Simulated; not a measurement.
Results of a calculation; reference values are marked as such.
Species: Pr V. Configuration: [Xe] 4f1 (the NIST ground configuration). Level of theory: scalar-relativistic Kohn-Sham, PBEsol, spin-polarised, spherical densities, finite nucleus; open shells are filled with parallel spins first (spin-orbit coupling, left out, can overturn this in heavy ions); Fermi nuclear charge, rms radius 4.8919 fm (a radial shooting solver on a logarithmic mesh with Libxc functionals).

Radial electron density D(r) = 4 pi r^2 rho(r):

r (bohr)  D(r) (e/bohr)    spin D(r)
0.002935          16.45   0.00000474
0.003883          24.38   0.00000690
0.005138          34.84   0.00000955
0.006744          47.10    0.0000122
0.008923          60.47    0.0000142
0.01171           71.55    0.0000137
0.0155            77.52   0.00000810
0.02034           76.16  -0.00000546
0.02691           70.37   -0.0000342
0.03533           69.06   -0.0000980
0.04674           80.06    -0.000274
0.06135           97.10    -0.000695
0.08118           101.3     -0.00135
0.1066            85.77    -0.000578
0.141             75.49      0.00962
0.1865            86.31       0.0526
0.2448            82.30        0.168
0.324             48.61        0.409
0.4252            32.44        0.747
0.5626            38.19         1.04
0.7385            29.57         1.06
0.9771            14.54        0.814
1.283             9.517        0.468
1.697             6.276        0.167
2.228             2.261       0.0311
2.947            0.3369      0.00196
3.869           0.01971    0.0000245
5.119         0.0002831     4.57e-07

D(r) has 4 maxima, at r = 0.0168, 0.0743, 0.209, 0.576 bohr, and minima at 0.0324, 0.138, 0.422 bohr, inside which lie 1.96, 11.16, 28.99 electrons.

Time and hardware: the run behind this took 0.24 s of wall time on one thread (processor not recorded).
